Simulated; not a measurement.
Species: C2H6O2, charge 0, singlet. C2H6O2 (ethane-1,2-diol, SMILES OCCO).
B3LYP-D3(BJ)/def2-TZVP minimum from the program:
```
C
H 1 1.0953
H 1 1.0969 2 108.93
O 1 1.4298 2 110.67 3 122.26
H 4 0.9616 1 109.39 2 -46.71
C 1 1.5126 2 109.53 3 -120.32
H 6 1.0911 1 109.77 2 60.26
H 6 1.0977 7 108.19 1 -118.97
O 6 1.4174 7 107.02 8 -119.62
H 9 0.9653 6 106.58 7 -171.43
```
Charge 0, spin multiplicity 1.

Total energies in hartree. Radicals and triplets start from unrestricted determinants; spin-orbit coupling is neglected. Correlated methods leave the cores frozen. No relativity. For partners of very few electrons the exact lower level stands in for a higher one.

```csv
species,HF/cc-pVTZ,CCSD(T)/cc-pVTZ,HF/cc-pVQZ,CCSD(T)/cc-pVQZ,CCSD(T)/cc-pVDZ,CCSDT(Q)/cc-pVDZ
1: C2H6O2 (SMILES OCCO),-229.02671,-229.91874,-229.04470,-229.99323,-229.66775,-229.67002
2: O (triplet),-74.81176,-74.97396,-74.81729,-74.99357,-74.90995,-74.91013
3: C (triplet),-37.69157,-37.78076,-37.69331,-37.78654,-37.76038,-37.76071
4: H (doublet),-0.49981,-0.49981,-0.49995,-0.49995,-0.49928,-0.49928
```

Question: Work out the atomisation energy (electronic, to ground-state atoms) in kcal/mol: take Hartree-Fock from cc-pVQZ, extrapolate the CCSD(T) correlation energy as X^-3 (X = 3, 4), and add CCSDT(Q) - CCSD(T) in cc-pVDZ. 1 hartree = 627.51 kcal/mol.

Answer: 
Species 1: correlation (64·(-0.94853) - 27·(-0.89203))/37 = -0.98976; step -0.00227; E1 = -229.04470 + (-0.98976) + (-0.00227) = -230.03673
Species 2: correlation (64·(-0.17628) - 27·(-0.16220))/37 = -0.18655; step -0.00018; E2 = -74.81729 + (-0.18655) + (-0.00018) = -75.00402
Species 3: correlation (64·(-0.09323) - 27·(-0.08919))/37 = -0.09618; step -0.00033; E3 = -37.69331 + (-0.09618) + (-0.00033) = -37.78982
Species 4: correlation (64·(0.00000) - 27·(0.00000))/37 = 0.00000; step +0.00000; E4 = -0.49995 + (0.00000) + (+0.00000) = -0.49995
-1·E1 +2·E2 +2·E3 +6·E4 = 1.44935 hartree = 909.5 kcal/mol.
